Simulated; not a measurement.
Results of a calculation; reference values are marked as such.
All-electron atom: the lead ion Pb40+ in [Ar] 3d10 4p6 4d6 4f2 (not the ground configuration).

Code: a radial shooting solver on a logarithmic mesh with Libxc functionals. Model: scalar-relativistic Kohn-Sham, r2SCAN, spin-polarised, spherical densities, finite nucleus; open shells are filled with parallel spins first (spin-orbit coupling, left out, can overturn this in heavy ions); meta-GGA in the generalised Kohn-Sham scheme; Fermi nuclear charge, rms radius 5.5012 fm.

Energy parts (hartree):
total: -19838.3255
kinetic: 22522.5173
electron-nucleus: -46637.9367
Hartree: 4591.0087
exchange-correlation: -313.9147

Orbitals (lengths in bohr, moments of r in powers of bohr; <r^-3> diverges for s and p1/2; r(90%) holds 90 % of the orbital's charge):
orbital  occ.  eigenvalue (hartree)  <r^-3>       <r^4>      <r>  r(90%)
1s up       1             -3306.861       -   3.540e-07  0.01606  0.0294
1s down     1             -3306.861       -   3.540e-07  0.01606  0.0294
2s up       1             -646.6653       -  0.00005095  0.06757   0.105
2s down     1             -646.3929       -  0.00005092  0.06756   0.105
2p up       3             -564.1268   29590  0.00004228  0.06141   0.100
2p down     3             -563.9061   29600  0.00004225  0.06139   0.100
3s up       1             -204.0040       -    0.001758   0.1731   0.254
3s down     1             -203.7772       -    0.001748   0.1729   0.253
3p up       3             -180.1648    7025    0.001938   0.1746   0.261
3p down     3             -179.9101    7034    0.001924   0.1743   0.260
3d up       5             -156.2163   851.8    0.001460   0.1579   0.244
3d down     5             -155.8961   852.3    0.001450   0.1578   0.243
4s up       0             -89.41812       -     0.02804   0.3555   0.503
4s down     0             -88.55779       -     0.02833   0.3563   0.505
4p up       3             -80.75717    2171     0.03350   0.3693   0.527
4p down     3             -79.92777    2151     0.03392   0.3704   0.529
4d up       5             -71.27799   255.2     0.03553   0.3695   0.538
4d down     1             -70.44680   253.8     0.03604   0.3706   0.540
4f up       2             -61.92068   61.70     0.02824   0.3449   0.512
4f down     0             -61.16282   62.23     0.02843   0.3447   0.513
5p up       0             -45.29798   898.9      0.3012   0.6498   0.905
5p down     0             -44.87141   889.0      0.3094   0.6540   0.911

The highest occupied level is 4f up at -1684.9 eV. The configuration is held as typed, so some empty levels lie below it. Spin moment in Bohr magnetons: 6. The electron density at the nucleus is 2.931e+06 e/bohr^3 (large components only). Summed over all electrons, <r^2> = 2.744 bohr^2, which gives a Langevin (diamagnetic) susceptibility term of -2.17 x 10^-6 cm^3/mol. The spin density at the nucleus is -133.73 e/bohr^3 (1s -3.39, 2s -93.33, 3s -37.01). The density falls to 0.001 e/bohr^3 at r = 1.02 bohr.

Time and hardware: the run behind this took 0.17 s (wall time) on one thread (processor not recorded).
